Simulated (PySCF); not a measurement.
Harmonic spectrum computed at PBE0 in the def2-TZVP basis family (core potentials from Rb on, PySCF, no spin–orbit coupling):

```csv
symmetry,ω (cm⁻¹),"IR (km/mol, summed over degenerate members)"
e',413,25.2
e',732,498
a2'',820,382
e'',978,0.0
a1',1469,0.0
a2'',1521,652
e',1772,439
a1',1795,0.0
```

Q: Which molecule gave it? In each, all ligands are bound to the one heavy central atom.
A. BiH₅ (singlet)
B. AtH₅ (singlet)
C. SbH₅ (singlet)
D. TeH₅ (doublet)

A: A. It has D3h symmetry with Bi–H 1.788 Å (×3), Bi–H 1.858 Å (×2).

Cost: 4 timed runs behind this (inputs of 6 atoms) needed 28 to 81 s of wall time each, on 2 threads of various AMD EPYC, Arm Neoverse and Intel Xeon processors. The hosts were shared with other jobs, which can slow a run.
